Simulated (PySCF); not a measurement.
Here is a job for PySCF.
```python
from pyscf import gto, scf, dft

mol = gto.M(
    atom='''
C     1.75459894    0.26377965   -0.67660968
C     0.65006782   -0.06047826    0.17782132
C    -0.68699479    0.05653341   -0.16793300
C    -1.72770442   -0.25764166    0.66056493
H     2.19484393    1.24621075   -0.67237424
H     2.20858178   -0.47942751   -1.30949762
H     0.87209543   -0.42840088    1.17912116
H    -0.91126285    0.42192830   -1.16243482
H    -2.74878768   -0.14912379    0.34462915
H    -1.55527588   -0.62434574    1.65749488
''',
    basis='def2-svp',
    spin=2,
    verbose=4,
)

mf = dft.UKS(mol)
mf.xc = 'm06l'
mf.kernel()
```

Task: Predict the HOMO energy from M06L/def2-SVP (PySCF).

Result: -4.60 eV

Task: Give the nuclear repulsion energy at the level M06L/def2-SVP.

Result: 102.9425 Eh

Task: What is the computed number of basis functions (M06L/def2-SVP)?

Result: 86

Task: Give the dipole moment at the level M06L/def2-SVP.

Result: 0.25 D

Task: Predict the total energy from M06L/def2-SVP.

Result: -311.526814 Ry

These values belong to butadiene in a triplet state (`spin=2`), at a triplet geometry. The molecule's ground state is a singlet.
